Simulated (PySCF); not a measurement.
**A survey of ¹⁵N NMR shifts**

[PySCF 2.14: GFN2-xTB geometry; shieldings: GIAO PBE0/pcSseg-1; no relativistic terms; gas phase; a single conformation; equivalent nuclei averaged]

Shieldings were converted by a linear fit to measured shifts: ¹⁵N (scatter 6.3 ppm rms vs CH3NO2, solution or neat liquid). Occasional misses reach two or three times the rms, and more in compound classes unlike the fitted ones.

(1) Give the ¹⁵N shifts of `CN(C)[Si@@H](C)N(C)[SiH3]`, `C=C(C)C(F)(F)[SiH2][SiH2]N`, `C#C[SiH2]N([SiH2][SiH3])[SiH2]N=C`.

(2) Order these by ¹⁵N shift, lowest first.
A. CN(C)[SiH]([SiH3])N(C)C
B. N[SiH2][SiH2]C(F)(F)C1CC1
C. C#C/C=C(\C#C)[SiH2]C#N
D. C#C[Si@@H]1[C@H](C#N)C12C=C2

Answers

(1) 
| compound | environment | δ (ppm) |
| --- | --- | --- |
| [CH3:1][N:2]([CH3:3])[Si@@H:4]([CH3:5])[N:6]([CH3:7])[SiH3:8] | N2: nitrogen bonded to 2 C, Si | -371.2 |
| [CH3:1][N:2]([CH3:3])[Si@@H:4]([CH3:5])[N:6]([CH3:7])[SiH3:8] | N6: nitrogen bonded to C, 2 Si | -379.7 |
| C=C(C)C(F)(F)[SiH2][SiH2]N | nitrogen bonded to Si, 2 H | -396.0 |
| [CH:1]#[C:2][SiH2:3][N:4]([SiH2:5][SiH3:6])[SiH2:7][N:8]=[CH2:9] | N8: imine nitrogen | -11.1 |
| [CH:1]#[C:2][SiH2:3][N:4]([SiH2:5][SiH3:6])[SiH2:7][N:8]=[CH2:9] | N4: nitrogen bonded to 3 Si | -387.0 |

(2) B (-393.8 ppm, nitrogen bonded to Si, 2 H), A (-371.4 ppm, nitrogen bonded to 2 C, Si), D (-122.0 ppm, nitrile nitrogen), C (-56.7 ppm, nitrile nitrogen).

Cost: 7 timed runs behind this (PBE0/pcSseg-1 NMR shielding; inputs of 14 to 24 atoms) needed 42 s to 1.9 min of wall time each (median 82 s), on one thread of Arm Neoverse N1 or Arm Neoverse V1. The hosts were shared with other jobs, which can slow a run.
